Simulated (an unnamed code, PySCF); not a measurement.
Gas-phase reaction R1 → P1, each structure at its B3LYP-D3(BJ)/def2-TZVP stationary point, reached from a drawn start; harmonic modes at that level show minima.
R1, GeH8O2Si (SMILES O.[SiH3][O][GeH3]) (charge 0, multiplicity 1):
```xyz
12

Si     1.7757    -0.5757    -0.4114
O      0.2769     0.0095    -0.0715
Ge    -1.3211    -0.1987    -0.8860
H      2.2056    -0.1564    -1.7679
H      2.7067    -0.0268     0.5980
H      1.7941    -2.0577    -0.3532
H     -1.0301    -0.7904    -2.2783
H     -2.1484    -1.1560    -0.0243
H     -1.9325     1.2015    -0.9837
O     -1.0461     1.0306     2.2344
H     -0.3504     0.7381     1.6257
H     -0.9305     1.9820     2.3182
```
P1, GeH8O2Si (SMILES O[SiH3].[OH][GeH3]) (charge 0, multiplicity 1):
```xyz
12

Si    -1.697     1.234    -0.680
O     -0.063     1.223    -1.004
H     -2.471     1.313    -1.941
H     -2.062     2.386     0.175
H     -1.961    -0.037     0.015
H      0.313     1.955    -1.499
O      1.347    -0.010     1.182
Ge     1.388    -1.771     0.882
H      0.994     0.473     0.419
H      1.899    -2.381     2.193
H     -0.028    -2.288     0.545
H      2.342    -2.096    -0.287
```

P less R. No zero-point or thermal terms; no spin–orbit coupling. One arrangement of each flexible species, with no search for the lowest. No counterpoise correction.

Cores are frozen in the correlated methods. In cc and def2 sets filled d and f shells under p-block atoms count as core.

Programs: unnamed code; PySCF for the D3/D4 terms. All values are computed, each at the level named.

PBE/def2-TZVPPD gives 2.71 kcal/mol for the reaction energy.

Q: Predict the shift from PBE, with its sign, for: PBE-D3(BJ)/def2-TZVPPD, r2SCAN/def2-TZVPPD, PBE0/def2-TZVPPD, wB97M-V/def2-TZVPPD, B2PLYP/def2-TZVPPD, MP2/def2-QZVPPD, CCSD(T)/def2-TZVPPD.

A: PBE-D3(BJ)/def2-TZVPPD 0.41; r2SCAN/def2-TZVPPD 0.88; PBE0/def2-TZVPPD 0.48; wB97M-V/def2-TZVPPD 1.34; B2PLYP/def2-TZVPPD 0.95; MP2/def2-QZVPPD 1.80; CCSD(T)/def2-TZVPPD 1.63 kcal/mol. 7 of 7 lie above PBE; the widest gap is to MP2/def2-QZVPPD.
